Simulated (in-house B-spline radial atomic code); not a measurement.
Binding energies in Am⁵⁵⁺

NIST's tabulated ground configuration is [Kr] 4d4; each binding energy is the energy of the ion with one electron taken from that subshell, relaxed, less that of the parent. Method: Dirac-Hartree-Fock, average of configuration, Fermi nucleus of rms radius 5.9048 fm. Calculated with a radial B-spline atomic code at the basis-set limit. Energies include first-order Breit, QED and recoil terms.

| subshell | X-ray name | binding energy (eV) | -ε (eV) | relaxation (eV) |
| --- | --- | --- | --- | --- |
| 1s | K | 128000 | 128898.6 | 70.6 |
| 2p1/2 | L2 | 25975.3 | 26128.1 | 34.6 |
| 2p3/2 | L3 | 21529.8 | 21624.5 | 28.3 |
| 3s | M1 | 9055.7 | 9090.4 | 7.6 |
| 3p1/2 | M2 | 8675.6 | 8710.5 | 8.7 |
| 3p3/2 | M3 | 7602.8 | 7624.2 | 6.9 |
| 4s | N1 | 4183.5 | 4193.4 | 1.2 |
| 4p1/2 | N2 | 4004.3 | 4013.8 | 1.3 |
| 4p3/2 | N3 | 3653.7 | 3659.2 | 1.0 |
| 4d | N4,5 | 3360 | 3363.6 | 1.2 |

Relaxation = -ε minus the binding energy without Breit, QED and recoil terms.

(1) What does it cost to remove both a 2p3/2 and a 3s electron?

(2) What does it cost to remove two 4p1/2 electrons?

(3) What does it cost to remove two 1s electrons?

Results:

(1) 30785 eV, which is 199.7 eV more than the two single binding energies together.

(2) 8094.5 eV, which is 85.96 eV more than the two single binding energies together.

(3) 258230 eV, which is 2229 eV more than the two single binding energies together.

Timing: 19 timed runs behind this took 0.32 to 0.7 s of wall time each (median 0.35 s), on one thread (processor not recorded).
